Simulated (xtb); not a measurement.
xtb input (GFN2-xTB) for KOH as a triplet (its ground state is a closed-shell singlet):

```bash
xtb mol.xyz --gfn 2 --ohess tight --chrg 0 --uhf 2
```
mol.xyz:
```
3

K     -1.21281114    -0.72335830    -0.98171858
O      0.39586128    -0.03808064     0.33143749
H      0.74153839     0.76485952     0.64482880
```

End of the output (the K–O bond breaks during the optimisation, so the values belong to a loose pair of a neutral K atom and an OH radical):

```
optimized geometry written to: xtbopt.xyz

           -------------------------------------------------
          | TOTAL ENERGY               -4.596091865677 Eh   |
          | TOTAL ENTHALPY             -4.582327776362 Eh   |
          | TOTAL FREE ENERGY          -4.612987003131 Eh   |
          | GRADIENT NORM               0.000153865383 Eh/α |
          | HOMO-LUMO GAP               3.483750089406 eV   |
           -------------------------------------------------

------------------------------------------------------------------------
------------------------------------------------------------------------
 total:
 SCF:
 ANC optimizer:
 analytical hessian:
```
